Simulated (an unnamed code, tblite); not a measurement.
Spin states of IrH(CO)4 (C4HIrO4), formally d⁸, each relaxed with PBE-D4/def2-SVP in the unnamed code. Electronic energies in the gas phase.

In the def2 sets Ir takes a core potential; there is no spin–orbit coupling. The xTB rows come from tblite. B3LYP takes the VWN-RPA correlation. Correlated methods freeze 8 core orbitals; core or outer-core shells of Ir are correlated, in sets that lack core-valence functions.

Singlet geometry (C3v within 0.1 Å):

```xyz
10

Ir    0.037    0.071   -0.112
H     0.474    0.920   -1.449
C    -0.492   -0.953    1.498
O    -0.801   -1.549    2.435
C     1.647   -0.941   -0.527
O     2.614   -1.502   -0.827
C    -1.571   -0.272   -1.155
O    -2.500   -0.440   -1.824
C     0.230    1.805    0.753
O     0.363    2.861    1.208
```

Triplet geometry (Cs within 0.1 Å):

```
atom   x (Å)   y (Å)   z (Å)
 Ir1  -0.047   0.196  -0.136
  H2   0.110  -0.109  -1.730
  C3  -0.352   1.018   1.705
  O4  -0.518   1.459   2.756
  C5   0.428  -1.616   0.179
  O6   0.716  -2.721   0.359
  C7  -2.033  -0.145  -0.485
  O8  -2.866  -0.249  -1.299
  C9   1.863   0.909  -0.305
 O10   2.698   1.259  -1.044
```

Only these spin states were relaxed.

Second-order perturbation terms are unreliable where d shells bring near-degenerate states, and here PBE-QIDH/def2-TZVP, MP2/def2-TZVP lie more than 0.4 eV from the median of the functionals without such a term.

```tsv
level	triplet − singlet (kJ/mol)	lowest of these	remarks
HF/def2-TZVP	221.1	singlet	test for broken spin undecided (singlet)
PBE-D4/def2-TZVP	241.6	singlet	–
r2SCAN-D4/def2-TZVP	237.0	singlet	–
B3LYP-D4/def2-TZVP	244.4	singlet	–
CAM-B3LYP-D4/def2-TZVP	260.7	singlet	–
PBE-QIDH/def2-TZVP	286.9	singlet	test for broken spin undecided (singlet)
```

Task: Estimate the rows for GFN2-xTB, B97M-V/def2-TZVP, r2SCANh-D4/def2-TZVP, PBE0-D4/def2-TZVP, MP2/def2-TZVP.

Result: 
```json
{"level": "GFN2-xTB", "triplet − singlet (kJ/mol)": "249.3", "lowest of these": "singlet", "remarks": "–"}
{"level": "B97M-V/def2-TZVP", "triplet − singlet (kJ/mol)": "233.0", "lowest of these": "singlet", "remarks": "–"}
{"level": "r2SCANh-D4/def2-TZVP", "triplet − singlet (kJ/mol)": "241.0", "lowest of these": "singlet", "remarks": "–"}
{"level": "PBE0-D4/def2-TZVP", "triplet − singlet (kJ/mol)": "252.8", "lowest of these": "singlet", "remarks": "–"}
{"level": "MP2/def2-TZVP", "triplet − singlet (kJ/mol)": "342.7", "lowest of these": "singlet", "remarks": "test for broken spin undecided (singlet)"}
```

The xTB methods have no spin-polarisation term.

Task: How do the metal–ligand distances follow the spin state?

Result: 
```tsv
state	donor atoms	mean metal–ligand distance (Å)	range (Å)	Mulliken spin on the metal (PBE0)
singlet	5	1.893	1.64–1.98	0
triplet	5	1.932	1.63–2.05	0.81
```

⟨S²⟩ at PBE0-D4/def2-TZVP: singlet 0.00 (pure 0.00), triplet 2.02 (pure 2.00).

Run times (inputs of 10 atoms), wall time on Intel Xeon Platinum 8259CL: r2SCAN-D4/def2-TZVP single point in the unnamed code (2 runs), 7 to 12 s each on 4 threads; PBE0-D4/def2-TZVP single point in the unnamed code (2 runs), 6.5 to 15 s each on 4 threads; CAM-B3LYP-D4/def2-TZVP single point in the unnamed code (2 runs), 7 to 19 s each on 4 threads; r2SCANh-D4/def2-TZVP single point in the unnamed code (2 runs), 8 to 21 s each on 4 threads; PBE-D4/def2-SVP relaxation in the unnamed code (2 runs), 8.5 to 70 s each on 4 threads. Each time covers all that its run computed. The hosts were shared, so the times are rough. The unnamed code was a development build.
